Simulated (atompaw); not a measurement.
Pseudopotential generation for Ce (Z = 58): PAW (atompaw), PBE, scalar-relativistic.

cerium (Ce), PAW, made with atompaw 4.2.0.5 (PBE, scalar-relativistic). Core [Kr] 4d10, reference 4f1 5s2 5p6 5d1 6s2 6p0. Waves: 5s (bound): rc 1.70 bohr; 6s (bound): rc 2.15 bohr; 5p (bound): rc 2.85 bohr; 6p (bound, empty): rc 2.90 bohr; 5d (bound): rc 2.40 bohr; 5d channel at 0.2 Ry: rc 2.40 bohr; 4f (bound): rc 1.10 bohr; 4f channel at 0.2 Ry: rc 1.10 bohr. Local part: vpsmatchnc scheme with l = 4 at -0.5 Ry, radius 2.25 bohr. Core correction: smooth core density matched at 1.55 bohr. Augmentation charge: sinc compensation charge, radius 2.50 bohr; PAW radius 2.90 bohr; waves and projectors: custom rrkj gramschmidtortho.

Is a potential produced?

No. atompaw 4.2.0.5 stopped with "atompaw: The overlap operator has at least one negative eigenvalue!": the overlap operator built from these waves and projectors is not positive definite.

The atompaw run behind this lasted 8.3 s of wall time on one thread (processor not recorded).
